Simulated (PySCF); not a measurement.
Atom-mapped SMILES (the numbers label the heavy atoms): `[F:1][c:2]1[cH:3][c:4]([F:5])[c:6]([F:7])[c:8]([F:9])[c:10]1[F:11]` (H(Xn): hydrogen on atom n).

Equivalent nuclei averaged, non-relativistic, in vacuum, single conformer. PBE0-D3(BJ)/def2-SVP geometry; σ from GIAO-PBE0/pcSseg-1; PySCF.

δ = σ(ref) − σ, references computed at the same level: ¹³C (σref 184.41) and ¹H (σref 31.27) against TMS; ¹⁹F (σref 177.25) against CFCl3.

```csv
atoms,nucleus,count,δ (ppm)
C8,¹³C,1,150.1
F9,¹⁹F,1,-160.3
F1/F5,¹⁹F,2,-142.1
H(C3),¹H,1,6.87
F7/F11,¹⁹F,2,-170.8
C2/C4,¹³C,2,?
C6/C10,¹³C,2,?
C3,¹³C,1,104.6
```

**Question.** Estimate the values marked ?.

**Answer.** 
- C2/C4: 153.5 ppm, aromatic carbon bearing fluorine; σ withdrawal by the attached heteroatom moves it downfield of the ring CH carbons
- C6/C10: 144.8 ppm, aromatic carbon bearing fluorine; an ipso carbon deshielded by its heteroatom

Shifts are as computed. Against solution values, carbons near 30 ppm lie about +2 ppm off and those near 130 ppm about +5 ppm. Of 1211 compounds with measured shifts, 218 miss one by over three times the rms of a fit or turn the order of signals round; such compounds aren't used in these exercises. Unscaled 19F shifts against computed CFCl3 carry errors that often reach 10 to 50 ppm.

The PBE0/pcSseg-1 NMR shielding run behind this (12 atoms in its input) took 15 s (wall time) on 2 threads of AMD EPYC 7R13, with a peak memory of 1.5 GiB. The host was shared with other jobs.
